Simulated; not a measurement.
Valence configurations of Rg I (all share [Rn]). All-electron calculation, scalar-relativistic Kohn-Sham, PBE, spin-polarised, spherical densities, finite nucleus; open shells are filled with parallel spins first (spin-orbit coupling, left out, can overturn this in heavy ions); Fermi nuclear charge, rms radius 6.05 fm (estimated from 0.836 A^(1/3) + 0.57 fm). Program: a radial shooting solver on a logarithmic mesh with Libxc functionals. Energies are relative to 5f14 6d10 7s1; eigenvalues in eV for spin up.

valence            E (eV)  moment (Bohr magnetons)    e(5f)    e(6d)   e(7p)    e(7s)
5f14 6d9 7s2       -1.706                        1  -64.840   -7.613       -   -9.054
5f14 6d9.5 7s1.5   -0.883                        1  -63.966   -7.065       -   -8.827
5f14 6d10 7s1       0.000                        1  -63.120   -6.537       -   -8.609
5f14 6d9 7s1 7p1    5.889                        3  -67.267  -10.067  -2.390  -11.303
5f14 6d10 7p1       7.940                        1  -65.623   -8.745  -2.150        -
5f14 6d8 7s1 7p2   13.119                        5  -71.209  -13.263  -3.533  -13.578
5f13 6d10 7s2      58.418                        1  -71.425   -8.261       -   -9.019
5f13 6d10 7s1 7p1  66.469                        3  -73.970  -10.842  -2.350  -11.384
5f12 6d10 7s2 7p1  132.68                        3  -82.851  -12.996  -2.391  -12.011
5f12 6d10 7s1 7p2  141.73                        5  -84.959  -15.098  -3.525  -13.891

A standard periodic table (an extrapolation for this element) lists [Rn] 5f14 6d10 7s1 as the ground configuration; this level of theory puts 5f14 6d9 7s2 lower, by 1.706 eV. The energies are those of spherical high-spin densities, not of single terms.

Cost: 10 timed runs behind this took 0.54 to 0.9 s of wall time each (median 0.76 s), on one thread of Intel Xeon Platinum 8259CL. The hosts were shared with other jobs, which can slow a run.
